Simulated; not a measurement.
Species: Hg2+. Configuration: [Xe] 4f14 5d10. Calculated with a radial shooting solver on a logarithmic mesh with Libxc functionals: scalar-relativistic Kohn-Sham, r2SCAN, spin-polarised, spherical densities, finite nucleus; meta-GGA in the generalised Kohn-Sham scheme; Fermi nuclear charge, rms radius 5.4648 fm.

Unscreened Slater integrals over Kohn-Sham orbitals (hartree). They are taken over the spin-up orbitals.

integral,value
"F0(5d,5d)",0.63191
"F2(5d,5d)",0.32697
"F4(5d,5d)",0.21640
"F0(5d,5p)",0.71995
"F2(5d,5p)",0.35627
"G1(5d,5p)",0.42959
"G3(5d,5p)",0.26585
"F0(5d,4f)",0.82115
"F2(5d,4f)",0.18993
"F4(5d,4f)",0.087894
"G1(5d,4f)",0.059082
"G3(5d,4f)",0.056844
"G5(5d,4f)",0.045829
"F0(5p,5p)",0.86368
"F2(5p,5p)",0.46548
"F0(5p,4f)",1.0666
"F2(5p,4f)",0.32823
"G2(5p,4f)",0.12033
"G4(5p,4f)",0.10291
"F0(4f,4f)",1.8937
"F2(4f,4f)",0.94566
"F4(4f,4f)",0.60340
"F6(4f,4f)",0.43713

Timing: the run behind this took 0.36 s of wall time on one thread (processor not recorded).
